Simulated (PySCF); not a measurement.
H₂BrIn (SMILES [Br][InH2]), singlet, at a GFN2-xTB geometry (such geometries of metal compounds can be far from the true shape) (core potentials on In); HF/def2-SVP, ddCOSMO(tetrahydrofuran) in PySCF.

PySCF was given this input:
```python
from pyscf import gto, scf, solvent

mol = gto.M(
    atom='''
In   -0.51284494   -0.81904443    0.16059093
H     0.03682229   -1.92658753    1.34168865
H    -1.93351310   -1.10254259   -0.74776384
Br    0.77217408    1.23320877   -0.24179658
''',
    basis='def2-svp',
    ecp={'In': 'def2-svp'},
    verbose=4,
)

mf = scf.RHF(mol)
mf = mf.ddCOSMO()
mf.with_solvent.eps = 7.4257
mf.kernel()
```

Output, abridged:

```
PySCF version 2.14.0

[INPUT] verbose = 4
[INPUT] num. atoms = 4
[INPUT] num. electrons = 58
[INPUT] charge = 0
[INPUT] spin (= nelec alpha-beta = 2S) = 0
[INPUT] symmetry False subgroup None
[INPUT] Mole.unit = angstrom
[INPUT] Symbol           X                Y                Z      unit          X                Y                Z       unit  Magmom
[INPUT]  1 In    -0.512844940000  -0.819044430000   0.160590930000 AA   -0.969136480969  -1.547769656551   0.303472875789 Bohr   0.0
[INPUT]  2 H      0.036822290000  -1.926587530000   1.341688650000 AA    0.069584043379  -3.640722786702   2.535424092937 Bohr   0.0
[INPUT]  3 H     -1.933513100000  -1.102542590000  -0.747763840000 AA   -3.653810217259  -2.083503535769  -1.413068863453 Bohr   0.0
[INPUT]  4 Br     0.772174080000   1.233208770000  -0.241796580000 AA    1.459197531688   2.330426829712  -0.456929314056 Bohr   0.0

nuclear repulsion = 181.893409882254
number of shells = 28
number of NR pGTOs = 149
number of NR cGTOs = 68
basis = def2-svp
ecp = {'In': 'def2-svp'}

******** <class 'pyscf.solvent._attach_solvent.ddCOSMORHF'> ********
method = ddCOSMORHF
initial guess = minao
damping factor = 0
level_shift factor = 0
DIIS = <class 'pyscf.scf.diis.CDIIS'>
diis_start_cycle = 1
diis_space = 8
diis_damp = 0
SCF conv_tol = 1e-09
SCF conv_tol_grad = None
SCF max_cycles = 50
direct_scf = True
direct_scf_tol = 1e-13
******** <class 'pyscf.solvent.ddcosmo.ddCOSMO'> ********
lebedev_order = 17 (110 grids per sphere)
lmax = 6
eta = 0.1
eps = 7.4257
frozen = False
equilibrium_solvation = False
radial grids:
    Treutler-Ahlrichs [JCP 102, 346 (1995); DOI:10.1063/1.469408] (M4) radial grids

becke partition: Becke, JCP 88, 2547 (1988); DOI:10.1063/1.454033
pruning grids: <function nwchem_prune>
grids dens level: 3
symmetrized grids: False
atomic radii adjust function: <function treutler_atomic_radii_adjust>
Set gradient conv threshold to 3.16228e-05
Initial guess from minao.
tot grids = 61914
ddCOSMO E_diel = -0.166381851705359
Solvent Energy = -0.166381851705359
init E= -2739.85678468387
  HOMO = -0.469021250698399  LUMO = -0.21040451117371  gap/eV = 7.03732
ddCOSMO E_diel = -0.00279167241193806
Solvent Energy = -0.00279167241193806
cycle= 1 E= -2762.18699138127  delta_E= -22.3  |g|= 1.19  |ddm|= 11.8
  HOMO = -0.333053216269861  LUMO = 0.0839202351780255  gap/eV = 11.34643
ddCOSMO E_diel = -0.0108370803032618
Solvent Energy = -0.0108370803032618
cycle= 2 E= -2762.48461173001  delta_E= -0.298  |g|= 0.443  |ddm|=  2.3
  HOMO = -0.383494893801318  LUMO = 0.0465988164665693  gap/eV = 11.70345
ddCOSMO E_diel = -0.00797816270162345
Solvent Energy = -0.00797816270162345
cycle= 3 E= -2762.51305405202  delta_E= -0.0284  |g|= 0.032  |ddm|= 0.393
  HOMO = -0.39024886986412  LUMO = 0.0442335151288445  gap/eV = 11.82287
ddCOSMO E_diel = -0.00857030950571343
Solvent Energy = -0.00857030950571343
cycle= 4 E= -2762.51365768457  delta_E= -0.000604  |g|= 0.012  |ddm|= 0.0796
  HOMO = -0.390162130786417  LUMO = 0.0437143144424671  gap/eV = 11.80638
ddCOSMO E_diel = -0.00863343681413361
Solvent Energy = -0.00863343681413361
cycle= 5 E= -2762.51371495333  delta_E= -5.73e-05  |g|= 0.00446  |ddm|= 0.0234
  HOMO = -0.390649073721283  LUMO = 0.0435072878143414  gap/eV = 11.81400
ddCOSMO E_diel = -0.00868995550853988
Solvent Energy = -0.00868995550853988
cycle= 6 E= -2762.5137239853  delta_E= -9.03e-06  |g|= 0.000434  |ddm|= 0.012
  HOMO = -0.39064586161117  LUMO = 0.0435565925770451  gap/eV = 11.81525
ddCOSMO E_diel = -0.00869205379783555
Solvent Energy = -0.00869205379783555
cycle= 7 E= -2762.51372411056  delta_E= -1.25e-07  |g|= 0.000132  |ddm|= 0.00115
  HOMO = -0.39064038310752  LUMO = 0.0435570472091572  gap/eV = 11.81511
ddCOSMO E_diel = -0.00869038218537129
Solvent Energy = -0.00869038218537129
cycle= 8 E= -2762.51372412994  delta_E= -1.94e-08  |g|= 3.21e-05  |ddm|= 0.000517
  HOMO = -0.390643865276705  LUMO = 0.0435559191805487  gap/eV = 11.81518
ddCOSMO E_diel = -0.00869016507277762
Solvent Energy = -0.00869016507277762
cycle= 9 E= -2762.51372413112  delta_E= -1.18e-09  |g|= 6.78e-06  |ddm|= 0.000122
  HOMO = -0.390644470283996  LUMO = 0.0435559201780058  gap/eV = 11.81519
ddCOSMO E_diel = -0.00869009884639237
Solvent Energy = -0.00869009884639237
cycle= 10 E= -2762.51372413116  delta_E= -4.91e-11  |g|= 1.22e-06  |ddm|= 2.49e-05
  HOMO = -0.390644272702728  LUMO = 0.0435560405361919  gap/eV = 11.81519
ddCOSMO E_diel = -0.00869010084486286
Solvent Energy = -0.00869010084486286
Extra cycle  E= -2762.51372413116  delta_E= 3.18e-12  |g|= 5.26e-07  |ddm|= 2.8e-06
converged SCF energy = -2762.51372413116
```
